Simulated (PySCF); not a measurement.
Two-component Hartree-Fock for Ds⁷⁵⁺ (darmstadtium, charge +75)

Start: [Ar] 3d10 4s2 4p5; 4p1/2 filled at m_j = -1/2, +1/2; 4p3/2 filled at m_j = -1/2, +1/2, +3/2. Calculated with PySCF 2.14 in an even-tempered Gaussian basis (15 s from 16 bohr⁻², ratio 2.8; 14 p from 21 bohr⁻², ratio 2.8; 9 d from 38 bohr⁻², ratio 2.8; 4 f from 90 bohr⁻², ratio 3): generalised Hartree-Fock with the X2C-1e Hamiltonian and a Gaussian nucleus; spin-orbit coupling (SO) screened by Boettger's factors.

```json
{"spinor shell": "1s1/2", "electrons": "2", "ε, screened SO (eV)": "-188040.6", "weight of nominal j (screened SO)": "1.000", "rms radius, screened SO (bohr)": "0.0112"}
{"spinor shell": "2s1/2", "electrons": "2", "ε, screened SO (eV)": "-42207.2", "weight of nominal j (screened SO)": "1.000", "rms radius, screened SO (bohr)": "0.0459"}
{"spinor shell": "2p1/2", "electrons": "2", "ε, screened SO (eV)": "-41154.7", "weight of nominal j (screened SO)": "1.000", "rms radius, screened SO (bohr)": "0.0375"}
{"spinor shell": "2p3/2", "electrons": "4", "ε, screened SO (eV)": "-31381.0", "weight of nominal j (screened SO)": "1.000", "rms radius, screened SO (bohr)": "0.0497"}
{"spinor shell": "3s1/2", "electrons": "2", "ε, screened SO (eV)": "-14902.6", "weight of nominal j (screened SO)": "1.000", "rms radius, screened SO (bohr)": "0.118"}
{"spinor shell": "3p1/2", "electrons": "2", "ε, screened SO (eV)": "-14430.0", "weight of nominal j (screened SO)": "1.000", "rms radius, screened SO (bohr)": "0.110"}
{"spinor shell": "3p3/2", "electrons": "4", "ε, screened SO (eV)": "-11965.3", "weight of nominal j (screened SO)": "1.000", "rms radius, screened SO (bohr)": "0.133"}
{"spinor shell": "3d3/2", "electrons": "4", "ε, screened SO (eV)": "-11284.2", "weight of nominal j (screened SO)": "1.000", "rms radius, screened SO (bohr)": "0.113"}
{"spinor shell": "3d5/2", "electrons": "6", "ε, screened SO (eV)": "-10844.0", "weight of nominal j (screened SO)": "1.000", "rms radius, screened SO (bohr)": "0.118"}
{"spinor shell": "4s1/2", "electrons": "2", "ε, screened SO (eV)": "-7113.2", "weight of nominal j (screened SO)": "1.000", "rms radius, screened SO (bohr)": "0.245"}
{"spinor shell": "4p1/2", "electrons": "2", "ε, screened SO (eV)": "-6913.0", "weight of nominal j (screened SO)": "1.000", "rms radius, screened SO (bohr)": "0.237"}
{"spinor shell": "4p3/2", "electrons": "3", "ε, screened SO (eV)": "-6074.7", "weight of nominal j (screened SO)": "1.000", "rms radius, screened SO (bohr)": "0.265"}
```

```json
{"quantity": "E (hartree)", "screened SO": "-39621.08358"}
{"quantity": "M_J", "screened SO": "3/2"}
{"quantity": "⟨J²⟩", "screened SO": "3.750"}
{"quantity": "⟨L²⟩", "screened SO": "2.449"}
{"quantity": "⟨S²⟩", "screened SO": "1.200"}
```

Each row is a mean over spinors that exchange with the open shell spreads, by up to 20.688 eV (4s1/2).

Breit and QED terms are absent; they matter most for the inner s and p1/2 levels.

Densities and radii are taken from the X2C orbitals without a picture-change correction, which distorts them close to the nucleus.

Timing: the PySCF run behind this needed 10 s of wall time on one thread of Intel Xeon Platinum 8259CL. The host was shared with other jobs. Work shared with other runs, such as the integrals, isn't counted.
